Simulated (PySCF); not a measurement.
C2H10AsIn, singlet, geometry from GFN2-xTB (such geometries of metal compounds can be far from the true shape) (all electrons, no relativity), with bond 13-11 at 1.4 times its length.

The PySCF input:
```python
from pyscf import gto, scf, mcscf
import numpy

mol = gto.Mole()
mol.atom = '''
    In    0.40015813    0.88944395    0.30354111
    H     1.90495611    0.18679902   -0.29622520
    C    -0.01363156    0.57425054    2.46428814
    H    -1.00336832    0.95714290    2.71344173
    H     0.72246894    1.07535776    3.09261573
    H     0.01726121   -0.49450840    2.68189880
    C    -0.72888063    2.13077661   -1.15377191
    H    -0.17308733    3.02426862   -1.43752141
    H    -1.68269250    2.43548914   -0.72289359
    H    -0.91874608    1.54243200   -2.05285822
    As   -0.41626858   -1.84456320   -0.71125823
    H     0.27170292   -1.88780349   -2.03232494
    H    -1.51734373   -3.56555160   -1.23397490
    H     0.64844378   -2.70766751   -0.12659568
'''
mol.basis = 'sto-3g'
mol.verbose = 4
mol.build()

mf = scf.RHF(mol)
mf.kernel()
mc = mcscf.CASSCF(mf, 3, 2)
mc.fix_spin_(ss=0.0)
mc = mc.newton()
mc.kernel()
occ = numpy.linalg.eigvalsh(mc.fcisolver.make_rdm1(mc.ci, mc.ncas, mc.nelecas))[::-1]
ss = mc.fcisolver.spin_square(mc.ci, mc.ncas, mc.nelecas)[0]
print('natural occupations', occ.round(4), ' <S^2>', round(ss, 4))
```

Problem. Give the total energy at the level CASSCF(2,3)/STO-3G (PySCF).

Solution. -7972.7305 Eh

Problem. What is the computed natural occupations of the active orbitals (CASSCF(2,3)/STO-3G)?

Solution. 1.83, 0.16, 0.00

Problem. What SCF-reference Mulliken (on the basis functions themselves) charges in atom order does CASSCF(2,3)/STO-3G give?

Solution. In1 0.68, H2 -0.23, C3 -0.35, H4 0.02, H5 0.02, H6 0.02, C7 -0.35, H8 0.02, H9 0.02, H10 0.02, As11 0.31, H12 -0.07, H13 -0.05, H14 -0.07

Problem. Estimate the number of basis functions that CASSCF(2,3)/STO-3G returns for this input.

Solution. 65

Problem. Estimate the SCF-reference HOMO-LUMO gap that CASSCF(2,3)/STO-3G returns for this input.

Solution. 11.56 eV
